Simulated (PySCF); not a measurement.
**Identify the compound**

Molecular formula: C6H10Cl2OSi. Simulated spectra:

1H NMR (600 MHz, computed): δ 8.35 (d, 1H), 6.33 (m, 1H), 6.12 (d, 1H), 4.15 (t, 3H), 2.77 (t, 2H), 0.77 (m, 2H).

13C{1H} NMR (computed): δ 211.8 (C), 153.0 (CH), 128.3 (CH), 78.5 (CH), 45.0 (CH2), 4.3 (CH2).

Theoretical values (PySCF): structure optimised with GFN2-xTB, PBE0/pcSseg-1 with gauge-including orbitals. One computed conformer, isolated molecule, no relativistic terms, rapidly exchanging positions averaged.

Scale: 1H, 13C against TMS (reference shieldings calculated alike).

Deduce the structure.

Answers


Rings plus π bonds: 2 (no ring in the answer). 6 carbon signals for 6 carbons: no two carbons are equivalent. Carbon types of the structure: 1 × C, 3 × CH, 2 × CH2, leaving 3 H on heteroatoms. δC 211.8: ketone carbonyl carbon; low-lying n→π* states of the double bond to the heteroatom give a large paramagnetic term (-277 ppm). δC 153.0: β carbon of a C=C–C=O unit; conjugation with the carbonyl draws π density from the β position. δC 128.3: α carbon of a C=C–C=O unit; the olefinic region. δC 78.5: allylic sp3 CH bonded to 2 Cl; 2 electronegative neighbours deshield it. δC 45.0: sp3 CH2 α to a carbonyl; the adjacent C=O deshields it moderately. δH 8.35: hydrogen on an allylic sp3 CH bonded to 2 Cl; its carbon carries Cl, hence the downfield position. δH 0.77: hydrogen on an sp3 CH2 bonded to Si; an electropositive neighbour shields it, as in TMS itself.

The compound is `O=C(/C=C\C(Cl)Cl)CC[SiH3]`.

The data come from this structure; uniqueness wasn't tested.

Carbons that carry Cl, above all several Cl atoms, come out too deshielded, partly because spin–orbit coupling is missing. Shifts are as computed. Against solution values, carbons near 30 ppm lie about +3 ppm off and those near 130 ppm about +5 ppm; carbons on Cl a further +6 ppm. Of 1309 compounds with measured shifts, 239 miss one by over three times the rms of a fit or turn the order of signals round; such compounds aren't used in these exercises. No couplings were computed; multiplicities are counted from neighbouring protons, with m where these are inequivalent, close in shift, in a saturated or five-membered ring or joined by F or P, and br s for small geminal =CH2 splittings.

The PBE0/pcSseg-1 NMR shielding run behind this (20 atoms in its input) needed 1.9 min on one thread of Arm Neoverse N1, with a peak memory of 1.1 GiB. The host was shared with other jobs, which can slow a run.
